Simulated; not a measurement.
Input (RPA@PBE/cc-pV(Q+d)Z):
A basis named .json is the Basis Set Exchange file of that set.

Input:
```yaml
crystal:
  periodic: [false, false, false]
  atoms:
    - {symbol: C, position_ang: [-1.39407427, 0.31125933, 0.08560637]}
    - {symbol: S, position_ang: [0.21812812, -0.47731152, -0.16050843]}
    - {symbol: O, position_ang: [1.25021987, 0.54878991, 0.20740210]}
    - {symbol: H, position_ang: [-1.49404191, 0.60737804, 1.12971549]}
    - {symbol: H, position_ang: [-2.16499402, -0.41525214, -0.17549729]}
    - {symbol: H, position_ang: [-1.46832735, 1.18698323, -0.55893828]}
basis:
  gaussian:
    orbitals: cc-pV_Q+d_Z.json
hamiltonian:
  xc: pbe
magnetization: {spin_polarized: true, initial_magnetization: 1}
correlation: {method: rpa, electrons: outside_noble_gas}
```

Output:

```
Functional definition: PBE
integrals: 0.78 GiB planned
1562 factors; integrals over basis functions are off by at most 1.2e-3 eV
mean field: 1.55 GiB planned
mean field evaluation 1: about -13949.1225 eV, gradient 5.6e1 eV
mean field evaluation 2: about -13949.1218 eV, gradient 5.6e1 eV
mean field evaluation 4: about -13955.4026 eV, gradient 3.6e1 eV
mean field evaluation 8: about -13961.3124 eV, gradient 2.5e-1 eV
mean field evaluation 16: about -13961.3126 eV, gradient 7.7e-5 eV
mean field evaluation 32: about -13943.4926 eV, gradient 5.0e1 eV
mean field -13961.31259464 eV, -513.0687745355 hartree, gradient 1.3e-6 eV, S^2 0.753268; 2 other end points of the search recorded, 0 dependent functions left out
7 core orbitals not correlated
reference -13932.34027459 eV, -512.0040614118 hartree; 10, 9 occupied and 247, 248 virtual orbitals, 1562 factors
Total energy: -13960.26033679 eV, -513.0301047729 hartree
```

It need not be the lowest isomer of its formula.
